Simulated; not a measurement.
Born–Oppenheimer molecular dynamics of CH7B2FOSi (13 atoms, charge 0, multiplicity 1). It starts from a relaxed structure.

Method: RKS r2SCANh-D4/6-31G.

* ensemble: NVE (velocity Verlet)
* time step: 1 fs
* steps asked: 266
* starting velocities drawn for: 1000 K
* masses: H 3.016 u
* seed: 424361

Frames 20 fs apart, positions in Å, forces in eV/Å.

Velocities at 10 fs (Å/ps):

```
B 1.05 -2.55 -0.87
O -2.00 5.16 -6.24
C -6.76 -0.18 6.94
F 3.39 -8.05 -1.63
B -2.06 12.10 -6.90
Si -2.32 -2.43 6.55
H 2.22 14.97 20.52
H 11.09 6.19 -9.77
H 19.89 -3.74 1.22
H -5.07 -11.46 -20.82
H -0.92 -12.47 -0.44
H 6.76 13.71 0.06
H 7.40 5.30 -8.22
```

```xyz
13
Properties=species:S:1:pos:R:3:forces:R:3 time_fs=10 energy_less_start_eV=0.654 T=542
B -1.798 -1.776 0.309 0.46 0.35 0.56
O -0.831 -0.808 -0.071 -1.16 0.25 0.30
C -0.732 0.454 0.616 0.97 -1.43 1.76
F 0.057 0.100 1.923 0.20 0.46 -1.24
B 0.328 1.398 -0.031 0.55 0.39 0.63
Si 1.866 0.570 -0.976 0.86 -1.47 -0.21
H -1.742 -2.931 -0.135 -0.03 1.26 0.19
H -2.557 -1.347 1.167 0.03 -0.60 -0.51
H -1.550 0.862 1.215 -1.01 -0.41 -1.16
H 0.299 2.579 0.182 -0.20 -0.18 -0.11
H 1.426 0.290 -2.375 -0.27 -0.05 -0.31
H 2.483 -0.799 -0.520 -0.71 0.83 -0.02
H 3.073 1.390 -1.189 0.29 0.59 0.12
13
Properties=species:S:1:pos:R:3:forces:R:3 time_fs=30 energy_less_start_eV=0.658 T=541
B -1.734 -1.665 0.374 -1.09 -0.53 -0.07
O -0.908 -0.682 -0.148 0.78 -0.74 0.28
C -0.661 0.441 0.758 1.11 -0.14 -2.58
F 0.129 -0.039 1.815 -0.09 -0.11 0.98
B 0.276 1.452 -0.033 0.36 0.11 -0.34
Si 1.881 0.540 -0.935 -0.42 -1.12 1.13
H -1.613 -2.797 -0.032 -0.05 0.51 0.02
H -2.646 -1.353 1.167 0.97 -0.21 -0.42
H -1.650 0.643 0.986 -1.73 1.30 1.90
H 0.054 2.639 -0.196 -0.03 -0.59 0.21
H 1.351 0.100 -2.242 -0.16 -0.17 -0.50
H 2.494 -0.737 -0.231 -0.53 1.02 -0.44
H 2.929 1.498 -1.207 0.89 0.67 -0.17
13
Properties=species:S:1:pos:R:3:forces:R:3 time_fs=50 energy_less_start_eV=0.742 T=483
B -1.734 -1.605 0.336 -1.77 -2.00 1.50
O -0.930 -0.649 -0.137 -0.17 1.70 -0.28
C -0.711 0.451 0.722 4.97 0.47 -0.70
F 0.170 -0.152 1.771 -0.28 0.39 -0.04
B 0.291 1.443 -0.122 -1.83 -0.48 0.11
Si 1.892 0.534 -0.896 -0.23 0.77 -0.12
H -1.566 -2.669 -0.155 -0.39 -0.19 -0.14
H -2.516 -1.381 1.295 0.77 -0.19 -1.02
H -1.435 0.892 1.321 -2.39 0.21 0.56
H -0.227 2.485 -0.448 0.51 -0.01 0.09
H 1.292 -0.079 -2.150 0.33 0.07 0.12
H 2.351 -0.488 0.061 0.37 -0.34 0.04
H 2.918 1.600 -1.214 0.10 -0.40 -0.11
13
Properties=species:S:1:pos:R:3:forces:R:3 time_fs=70 energy_less_start_eV=0.737 T=486
B -1.752 -1.695 0.297 -0.92 1.08 1.25
O -1.051 -0.539 -0.130 0.28 -0.74 -0.01
C -0.543 0.513 0.834 -0.94 -1.54 -1.74
F 0.227 -0.204 1.776 0.20 0.64 0.02
B 0.151 1.383 -0.300 0.78 0.16 1.10
Si 1.878 0.584 -0.833 0.98 0.48 -2.59
H -1.899 -2.696 -0.404 0.33 0.99 0.32
H -2.349 -1.539 1.435 0.92 -0.54 -1.43
H -1.429 0.876 1.279 -0.81 0.57 1.24
H -0.259 2.446 -0.642 -0.41 -0.24 -0.20
H 1.532 -0.288 -2.074 0.14 0.32 0.54
H 2.435 -0.296 0.142 0.47 -0.93 1.06
H 3.103 1.432 -1.355 -1.03 -0.26 0.41
13
Properties=species:S:1:pos:R:3:forces:R:3 time_fs=90 energy_less_start_eV=0.468 T=674
B -1.846 -1.613 0.299 0.07 -1.58 0.38
O -1.141 -0.505 -0.104 -0.31 0.08 0.22
C -0.650 0.455 0.790 0.87 0.78 2.56
F 0.295 -0.164 1.764 -0.43 0.01 -0.74
B 0.123 1.357 -0.232 0.31 -0.58 -1.25
Si 1.962 0.575 -0.853 0.09 0.56 0.16
H -2.137 -2.230 -0.693 -0.38 -0.21 0.59
H -1.986 -1.971 1.513 0.02 0.75 -1.59
H -1.407 0.812 1.526 0.13 0.06 -0.96
H -0.524 2.108 -0.901 0.18 0.28 0.28
H 1.760 -0.485 -1.910 -0.21 0.20 -0.04
H 2.534 -0.176 0.299 0.28 0.02 0.11
H 3.024 1.561 -1.404 -0.61 -0.37 0.28
13
Properties=species:S:1:pos:R:3:forces:R:3 time_fs=110 energy_less_start_eV=0.614 T=573
B -1.845 -1.653 0.156 -1.37 -1.79 2.20
O -1.266 -0.462 -0.010 0.74 2.12 -0.52
C -0.618 0.524 0.915 -0.34 -0.18 -0.62
F 0.343 -0.159 1.730 -0.95 0.20 0.36
B 0.111 1.163 -0.376 -0.65 0.30 0.90
Si 2.029 0.570 -0.833 -0.77 -0.41 1.94
H -2.630 -2.127 -0.649 0.87 0.32 0.00
H -1.758 -2.142 1.309 -0.01 0.13 -1.12
H -1.464 1.034 1.531 1.77 -1.02 -0.79
H -0.597 1.951 -0.949 0.40 -0.17 -0.19
H 1.815 -0.511 -1.795 0.21 -0.57 -0.58
H 2.812 0.052 0.430 -0.55 0.32 -0.98
H 2.736 1.702 -1.383 0.66 0.76 -0.61
13
Properties=species:S:1:pos:R:3:forces:R:3 time_fs=130 energy_less_start_eV=0.586 T=591
B -1.915 -1.640 0.227 0.35 -1.69 -0.65
O -1.432 -0.369 0.029 0.57 0.22 1.28
C -0.505 0.476 0.845 -2.23 1.18 0.91
F 0.317 -0.191 1.777 0.29 -0.79 -0.49
B 0.113 1.058 -0.436 0.85 0.17 0.04
Si 2.002 0.593 -0.782 1.45 -0.78 0.05
H -2.675 -1.918 -0.693 0.18 -0.05 0.79
H -1.488 -2.518 1.036 -0.55 1.44 -0.63
H -1.113 1.121 1.520 0.01 -0.37 -0.75
H -0.436 1.805 -1.179 -0.27 -0.06 0.24
H 2.134 -0.540 -1.771 -0.10 -0.06 0.07
H 3.043 0.290 0.348 -0.93 0.17 -0.51
H 2.538 1.744 -1.516 0.40 0.62 -0.36
13
Properties=species:S:1:pos:R:3:forces:R:3 time_fs=150 energy_less_start_eV=0.493 T=657
B -1.864 -1.663 0.140 -0.22 -0.04 1.10
O -1.566 -0.302 0.244 -1.40 -1.31 -1.20
C -0.641 0.533 0.815 1.93 -0.85 1.56
F 0.266 -0.307 1.745 -1.14 1.11 -0.87
B 0.201 1.022 -0.408 -0.08 -0.47 -0.07
Si 2.103 0.610 -0.829 0.57 0.40 -0.87
H -2.836 -1.941 -0.590 1.14 0.26 0.59
H -1.279 -2.436 0.927 -0.49 0.54 -1.08
H -1.152 1.254 1.449 0.12 0.02 0.29
H -0.433 1.571 -1.213 -0.40 0.61 -0.50
H 2.390 -0.638 -1.688 -0.33 0.46 0.37
H 2.927 0.528 0.400 0.29 0.00 0.17
H 2.527 1.841 -1.701 -0.01 -0.73 0.52
13
Properties=species:S:1:pos:R:3:forces:R:3 time_fs=170 energy_less_start_eV=0.649 T=548
B -1.833 -1.633 0.225 -0.24 -1.01 -0.84
O -1.822 -0.263 0.344 1.32 0.30 0.51
C -0.590 0.493 0.912 -1.51 0.41 -3.82
F 0.123 -0.344 1.663 1.81 -2.01 2.10
B 0.161 0.939 -0.460 0.89 -0.01 0.92
Si 2.256 0.648 -0.877 -2.11 0.62 -1.52
H -2.796 -2.033 -0.426 0.46 0.19 0.63
H -0.955 -2.440 0.570 -0.61 0.98 -0.06
H -1.032 1.240 1.518 -0.44 0.99 0.59
H -0.504 1.573 -1.181 -0.37 0.27 -0.48
H 2.407 -0.710 -1.529 0.18 0.24 0.08
H 2.929 0.750 0.369 0.97 -0.06 1.37
H 2.763 1.815 -1.803 -0.35 -0.90 0.51
13
Properties=species:S:1:pos:R:3:forces:R:3 time_fs=190 energy_less_start_eV=0.581 T=594
B -1.827 -1.563 0.209 -1.11 -2.34 -0.43
O -1.882 -0.249 0.450 -0.31 1.87 -0.01
C -0.689 0.425 0.745 3.15 -0.61 0.11
F 0.091 -0.489 1.718 -0.74 1.46 -1.22
B 0.232 0.973 -0.508 -0.48 -1.25 0.75
Si 2.240 0.709 -0.867 0.06 0.05 0.69
H -2.865 -2.153 -0.076 0.69 0.56 0.18
H -0.776 -2.066 0.315 0.30 -0.62 -0.26
H -0.852 1.318 1.314 -0.70 0.52 0.82
H -0.463 1.551 -1.261 -0.15 0.40 -0.41
H 2.534 -0.668 -1.333 -0.26 -0.49 -0.11
H 3.126 0.836 0.345 -0.22 0.09 0.10
H 2.893 1.554 -1.902 -0.22 0.37 -0.22
13
Properties=species:S:1:pos:R:3:forces:R:3 time_fs=210 energy_less_start_eV=0.548 T=618
B -1.836 -1.577 0.168 -1.23 0.33 0.36
O -1.878 -0.208 0.509 1.04 -0.71 -0.56
C -0.510 0.409 0.719 -2.75 -0.46 0.21
F 0.040 -0.474 1.646 1.43 -0.43 0.58
B 0.247 0.847 -0.531 0.97 0.36 0.10
Si 2.218 0.744 -0.815 0.71 -0.91 1.87
H -2.920 -2.168 0.323 1.03 0.52 -0.34
H -0.820 -2.087 -0.227 -0.22 0.07 0.08
H -0.784 1.307 1.265 0.14 0.60 0.21
H -0.336 1.492 -1.303 -0.73 0.15 -0.57
H 2.387 -0.722 -1.129 0.13 -0.08 -0.04
H 3.177 1.007 0.442 -0.93 -0.13 -1.08
H 2.659 1.471 -1.978 0.41 0.69 -0.81
13
Properties=species:S:1:pos:R:3:forces:R:3 time_fs=230 energy_less_start_eV=0.497 T=652
B -1.885 -1.573 0.114 -1.84 1.09 0.68
O -1.799 -0.209 0.510 -1.07 -1.65 0.21
C -0.588 0.438 0.721 0.84 0.26 0.79
F 0.164 -0.463 1.623 -0.01 0.52 -0.38
B 0.197 0.843 -0.540 1.19 -0.08 -0.36
Si 2.244 0.712 -0.759 -0.93 0.22 0.94
H -2.923 -2.112 0.525 0.96 0.34 -0.50
H -1.151 -2.055 -0.664 0.69 -0.22 -0.06
H -0.771 1.367 1.309 -0.10 -0.43 -0.08
H -0.452 1.219 -1.451 -0.24 0.19 -0.26
H 2.352 -0.796 -0.962 0.40 0.38 0.01
H 3.028 1.282 0.468 -0.37 -0.55 -0.82
H 2.503 1.508 -1.992 0.47 -0.07 -0.18
```

Of the whole run (266 fs, mean temperature of the second half 556 K): The conserved energy stayed within 0.8 meV per atom of its start (net change 0.31 meV per atom), so the integration is sound. Over the second half the temperature averaged 0.56 of the 1000 K drawn at the start: a run that starts near a minimum puts about half its kinetic energy into the potential. A run of 0.27 ps of so small a system gives no equilibrium averages. Limits of this set-up: no polarisation functions.

Time of the run: 19 min on 2 threads of Arm Neoverse N1, on a shared host, peak memory 0.17 GiB.
